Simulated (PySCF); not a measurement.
# Computed structure and properties of ThS2

System: ThS2 (singlet); start: displaced along the imaginary mode (C2v). Method: PySCF 2.14.0, RKS PBE, Th Stuttgart RSC 1997 with ECP60, S def2-SVP; non-relativistic Hamiltonian with scalar-relativistic core potentials where named; density fitting; no spin-orbit coupling.

Input of the relaxation:

```python
mol = gto.M(atom='''
Th     0.00586    -0.06864     0.00000
S     -0.02127     0.24909     2.45504
S     -0.02127     0.24909    -2.45504''',
    basis={'Th': 'Stuttgart RSC 1997', 'S': 'def2-SVP'},
    ecp={'Th': 'Stuttgart RSC 1997'},
    charge=0, spin=0)
mf = dft.RKS(mol, xc='PBE')
mf.grids.atom_grid = (50, 194)  # f atoms: unpruned, at least (60, 302)
mf = mf.density_fit()  # fitting sets: Th AutoAux, S def2-universal-JKFIT
mf.conv_tol = 1e-08; mf.max_cycle = 55
mf.kernel(dm0)  # dm0: converged density of the start geometry
# quasi-Newton relaxation in Cartesian coordinates to a largest gradient under 0.00045 Eh/bohr, steps kept in the point group
```

Run from Python with OMP_NUM_THREADS=2; the lines above give its settings. Where DIIS fails, smearing, a level shift and second-order steps follow.
It took 77 s on 2 threads of Intel(R) Xeon(R) Platinum 8259CL CPU @ 2.50GHz (Skylake/Cascade Lake), with other jobs on the host, from the converged density of the start.

Course of the relaxation:

```
step  energy above end (eV)  largest force component within the symmetry (eV/Å)
   0                 0.6638                                               0.465
   1                 0.6103                                               0.510
   2                 0.3198                                               0.838
   3                 0.1084                                               0.946
   4                 0.0951                                               0.816
   5                 0.0157                                               0.159
   6                 0.0004                                               0.090
   7                 0.0000                                               0.001
```

Relaxed geometry (C2v):

```xyz
3

Th    0.0658   -0.7705    0.0000
S    -0.0512    0.6000    1.9829
S    -0.0512    0.6000   -1.9829
```

| contact | Å |
| --- | --- |
| Th1–S2 (S) | 2.413 |
| Th1–S3 (S) | 2.413 |

On the finer grid (75, 302):

The HOMO is -5.17 eV, the LUMO is -3.60 eV and the dipole about the centre of mass is 7.49 D. The set of Mulliken populations of Th1 outside the core potential is s 4.31, p 12.20, d 12.29, f 0.85. The D3(BJ) dispersion energy (not in the energies) is -0.117 eV.

```tsv
atom	Mulliken (e)	Löwdin (e)	spin (e)
Th1	0.35	-0.97	0.00
S2	-0.17	0.49	0.00
S3	-0.17	0.49	0.00
```

A rough frequency check found all modes real, so this is a minimum.

Rigid scan of S along the line from its metal:

(distance to S2 (Å), energy (eV)): (2.11, 1.331), (2.21, 0.518), (2.31, 0.114), (2.41, 0.000), (2.51, 0.088), (2.61, 0.313), (2.71, 0.627), (2.86, 1.193)

One start shape was tried, so this needn't be the lowest isomer.
